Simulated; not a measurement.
Species: Es52+. Configuration: [Kr] 4d10 4f1.

Method: non-relativistic Kohn-Sham, r2SCAN, spin-polarised, spherical densities, point nucleus; open shells are filled with parallel spins first (spin-orbit coupling, left out, can overturn this in heavy ions); meta-GGA in the generalised Kohn-Sham scheme; relativity is left out, which matters for an element this heavy; computed with a radial shooting solver on a logarithmic mesh with Libxc functionals.

Energy parts (eV):
total: -780355.44
kinetic: 780277.77
electron-nucleus: -1720659.59
Hartree: 170480.84
exchange-correlation: -10454.46

Orbitals (lengths in bohr, moments of r in powers of bohr; <r^-3> diverges for s and p1/2; r(max) is where P^2 peaks):
| orbital | occ. | eigenvalue (eV) | <1/r> | r(max) | <r^-3> |
|---|---|---|---|---|---|
| 1s down | 1 | -119639.8 | 98.43 | 0.01014 | - |
| 1s up | 1 | -119639.8 | 98.43 | 0.01014 | - |
| 2s up | 1 | -23195.79 | 23.43 | 0.05474 | - |
| 2s down | 1 | -23195.64 | 23.43 | 0.05474 | - |
| 2p up | 3 | -22567.03 | 23.46 | 0.04234 | 35370 |
| 2p down | 3 | -22566.93 | 23.46 | 0.04234 | 35370 |
| 3s up | 1 | -7821.072 | 9.409 | 0.1465 | - |
| 3s down | 1 | -7817.147 | 9.412 | 0.1465 | - |
| 3p up | 3 | -7519.517 | 9.362 | 0.1370 | 8347 |
| 3p down | 3 | -7515.987 | 9.365 | 0.1370 | 8354 |
| 3d up | 5 | -6961.728 | 9.286 | 0.1066 | 1520 |
| 3d down | 5 | -6959.264 | 9.288 | 0.1066 | 1521 |
| 4s up | 1 | -3594.633 | 4.666 | 0.3041 | - |
| 4s down | 1 | -3591.879 | 4.663 | 0.3041 | - |
| 4p up | 3 | -3451.245 | 4.609 | 0.2988 | 2668 |
| 4p down | 3 | -3448.340 | 4.605 | 0.2989 | 2663 |
| 4d up | 5 | -3191.855 | 4.506 | 0.2825 | 469.0 |
| 4d down | 5 | -3188.532 | 4.501 | 0.2826 | 468.0 |
| 4f up | 1 | -2862.776 | 4.346 | 0.2283 | 134.4 |
| 4f down | 0 | -2858.393 | 4.344 | 0.2284 | 134.3 |
| 5s up | 0 | -2039.634 | 2.713 | 0.5417 | - |
| 5s down | 0 | -2037.671 | 2.713 | 0.5419 | - |
| 5p up | 0 | -1969.368 | 2.675 | 0.5429 | 1121 |
| 5p down | 0 | -1967.338 | 2.674 | 0.5431 | 1121 |

The highest occupied level is 4f up at -2862.8 eV. Spin moment in Bohr magnetons: 1. Virial ratio -V/T = 2.00010. The electron density at the nucleus is 7.019e+05 e/bohr^3. The spin density at the nucleus is -1.706 e/bohr^3 (1s 0.002, 2s -0.986, 3s -5.700, 4s 4.977). For comparison, the ionisation energy in NIST's Atomic Spectra Database is 2850 eV (theoretical). In exact Kohn-Sham theory the highest level is minus the ionisation energy, but local and semilocal functionals leave it too shallow, through self-interaction and a potential that decays too fast; potentials with the right tail come closer.

Run time: the run behind this took 0.2 s on one thread (processor not recorded).
